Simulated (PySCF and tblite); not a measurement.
Conformer ensemble of C₅H₇F₃, numbered as in [CH2:1]=[CH:2][CH2:3][CH2:4][C:5]([F:6])([F:7])[F:8]

Search: ETKDG and KDG, MMFF94s, GFN2-xTB, 90 starts; geometries at PBE0-D3(BJ)/def2-SVP. Free energies are PBE0-D3(BJ)/def2-TZVP single points with GFN2-xTB rigid-rotor and vibrational terms (modes under about 100 cm⁻¹ blended into free rotors). Symmetry numbers and mirror images are counted. Conformers within 4 kcal/mol (GFN2-xTB free energy) were kept, 7 at most. GIAO shieldings: PBE0/pcSseg-1. Couplings: B3LYP/pcSseg-1 with pcJ-1 on H, F (gas phase; spin-dipole term only for pairs with B, N, F, Si or P). Couplings are for ¹⁹F, ¹H; a prime marks the second kind of pair between the same two sets of atoms. Shifts are against TMS (¹H), TMS (¹³C), CFCl3 (¹⁹F) at the same level; of two unlike H on one atom, a is the less shielded. (PySCF 2.14, tblite 0.8.)

Torsions listed: C1–C2–C3–C4, C2–C3–C4–C5. Of a mirror pair one member is shown.

```
conformer        shape   symmetry  E(GFN2) kcal/mol  E(DFT) kcal/mol  G(298.15 K) kcal/mol  weight %  dipole D
        1   119°, 179°  C1 (pair)              0.00             0.00                  0.00      59.2      2.10
        2    2°, -178°         Cs              0.44             0.00                  0.53      24.4      2.06
        3  -116°, -70°  C1 (pair)              0.80             0.98                  1.11       9.0      2.13
        4   -125°, 68°  C1 (pair)              0.29             1.07                  1.33       6.3      2.28
        5    -2°, -84°  C1 (pair)              1.88             2.05                  2.33       1.2      2.31
```

Weights (%) against temperature:

| T (K) | 1 | 2 | 3 | 4 | 5 | S(mix) cal/mol/K |
| --- | --- | --- | --- | --- | --- | --- |
| 200 | 67.4 | 25.4 | 4.2 | 2.8 | 0.2 | 2.74 |
| 250 | 63.0 | 25.0 | 6.7 | 4.6 | 0.6 | 3.01 |
| 298.15 | 59.2 | 24.4 | 9.0 | 6.3 | 1.2 | 3.22 |
| 350 | 55.5 | 23.7 | 11.2 | 7.8 | 1.9 | 3.41 |
| 400 | 52.4 | 23.0 | 12.9 | 9.1 | 2.6 | 3.55 |

Averaged shifts at 298.15 K. ¹H: 6.05 (H2, 1H), 5.43 (H1a, 1H), 5.38 (H1b, 1H), 2.24 (H3, 2H), 1.83 (H4, 2H) ppm. ¹³C: 145.3 (C2), 131.9 (C5), 123.9 (C1), 35.9 (C4), 30.0 (C3) ppm. ¹⁹F: -83.2 (F6/F7/F8) ppm.

Averaged couplings (Hz): ⁵J(H2,F6) 0.9, ³J(H4,F6) 9.8, ²J(H1b,H1a) 1.6, ³J(H1b,H2) 11.4, ⁴J(H1b,H3) -2.1, ³J(H1a,H2) 17.7, ⁴J(H1a,H3) -2.2, ³J(H2,H3) 7.5, ²J(H3,H3) -16.8, ³J(H3,H4) 13.5, ³J(H3,H4′) 5.3, ²J(H4,H4) -15.8. Computed couplings to fluorine can be off by tens of per cent at such levels.

Coordinates of conformer 1 (Å):

```xyz
15

C     2.667    0.104   -0.216
C     1.516   -0.143   -0.841
C     0.242   -0.539   -0.165
C    -0.880    0.464   -0.411
C    -2.177    0.070    0.244
F    -3.135    0.971    0.004
F    -2.048   -0.035    1.572
F    -2.618   -1.113   -0.203
H     3.567    0.390   -0.766
H     2.753    0.024    0.873
H     1.474   -0.049   -1.934
H     0.407   -0.648    0.918
H    -0.084   -1.526   -0.539
H    -1.083    0.578   -1.488
H    -0.607    1.458   -0.025
```

Coordinates of conformer 2 (Å):

```xyz
15

C    -2.366    0.177    0.050
C    -1.550   -0.836   -0.245
C    -0.058   -0.853   -0.133
C     0.566    0.420    0.409
C     2.068    0.356    0.464
F     2.583    1.474    0.986
F     2.601    0.202   -0.755
F     2.497   -0.669    1.213
H    -3.447    0.081   -0.073
H    -1.999    1.139    0.422
H    -1.992   -1.771   -0.614
H     0.370   -1.076   -1.125
H     0.241   -1.703    0.504
H     0.211    0.632    1.429
H     0.305    1.288   -0.215
```

Unscaled ¹⁹F shifts at such levels can be off by tens of ppm; differences between conformers or isomers are more reliable. Shifts are unscaled: against experiment ¹³C can be off by 15 ppm or more and ¹H by 0.8 ppm.

Search and properties took 6 min on 1 thread of Intel Xeon 6975P-C, shared host (rough), launched as `OMP_NUM_THREADS=1 python ens_run.py task.json out`.
